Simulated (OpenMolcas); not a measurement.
# Multiplet structure of Rn4+

```
Program             : OpenMolcas 26.06
Method              : SS-CASPT2, IPEA 0.25 Eh, imaginary shift 0.1 Eh (closed shells correlated: 5d)
Basis               : ANO-RCC-VTZP [8s7p5d3f2g]
Scalar Hamiltonian  : DKH2, point nucleus
Active space        : 4 electrons in 4 orbitals (6s 6p)
State averaging     : 2S+1 = 3 even, 6 roots; 2S+1 = 1 even, 11 roots; 2S+1 = 5 odd, 1 root; 2S+1 = 3 odd, 9 roots; 2S+1 = 1 odd, 8 roots
Spin-orbit coupling : state interaction with AMFI integrals over the reference wave functions, term energies averaged over their components
```

Spin-free terms above the lowest, with the occupations of the reference:

| Configuration | Term | E (cm-1) | Occupations |
| --- | --- | --- | --- |
| 6s2 6p2 | 3P | 0.0 | 6s 1.99 6p 2.01 |
| 6s2 6p2 | 1D | 9010 | 6s 1.99 6p 2.01 |
| 6s2 6p2 | 1S | 25980 | 6s 1.96 6p 2.04 |
| 6s 6p3 | 5S* | 106110 | 6s 1.00 6p 3.00 |
| 6s 6p3 | 3D* | 124820 | 6s 1.00 6p 3.00 |
| 6s 6p3 | 3P* | 141130 | 6s 1.00 6p 3.00 |
| 6s 6p3 | 1D* | 151070 | 6s 1.00 6p 3.00 |
| 6s 6p3 | 3S* | 159580 | 6s 1.00 6p 3.00 |
| 6s 6p3 | 1P* | 166820 | 6s 1.00 6p 3.00 |

With spin-orbit coupling, above the lowest level:

| Configuration | Term | J | E (cm-1) | g | Term weight % | Second |
| --- | --- | --- | --- | --- | --- | --- |
| 6s2 6p2 | 3P | 0 | 0.0 |  | 80 | 20 1S |
| 6s2 6p2 | 3P | 1 | 28630 | 1.501 | 100 |  |
| 6s2 6p2 | 1D | 2 | 34050 | 1.230 | 54 | 46 3P |
| 6s2 6p2 | 3P | 2 | 67330 | 1.271 | 54 | 46 1D |
| 6s2 6p2 | 1S | 0 | 83190 |  | 80 | 20 3P |
| 6s 6p3 | 5S* | 2 | 130350 | 1.762 | 60 | 28 3P* |
| 6s 6p3 | 3D* | 1 | 147090 | 0.846 | 62 | 20 3P* |
| 6s 6p3 | 3D* | 2 | 158440 | 1.416 | 64 | 27 5S* |
| 6s 6p3 | 3D* | 3 | 165180 | 1.334 | 100 |  |
| 6s 6p3 | 3P* | 0 | 181490 |  | 100 |  |
| 6s 6p3 | 3P* | 1 | 183120 | 1.355 | 49 | 26 3D* |
| 6s 6p3 | 1D* | 2 | 183750 | 1.154 | 64 | 17 3D* |
| 6s 6p3 | 3S* | 1 | 193140 | 1.495 | 38 | 34 1P* |
| 6s 6p3 | 3P* | 2 | 212010 | 1.339 | 51 | 33 1D* |
| 6s 6p3 | 1P* | 1 | 230420 | 1.307 | 53 | 32 3S* |

Spin-orbit coupling puts the lowest level 40355 cm-1 below the lowest spin-free term.

CASPT2 breaks the degeneracy within a term, and the mean is taken; among the terms shown or strongly mixed into the levels shown the widest spread is 2300 cm-1 (6s 6p3 1D*). Over all roots computed the reference weight is 0.81 to 0.94; the roots of lowest weight are the least certain, and an intruder state may touch them. Terms of s pⁿ other than that of highest spin mix with s² pⁿ⁻² d, which this space lacks; all of them can be thousands of cm-1 off, and some have no real level of that name. Spin-orbit splittings of 6p shells tend to come out small when the coupling is added on scalar orbitals. Only configurations of the active space appear. The first state left out of the spin-orbit step lies near 330000 cm-1 above the lowest spin-free state of the reference (among the parities and spins computed), and the list stops at four fifths of that energy or lower.

The term weight is that of the spin-free term in the level, not the purity of its configuration. * marks odd parity.

Run time: the OpenMolcas run behind this took 6.5 s of wall time on one thread (processor not recorded).
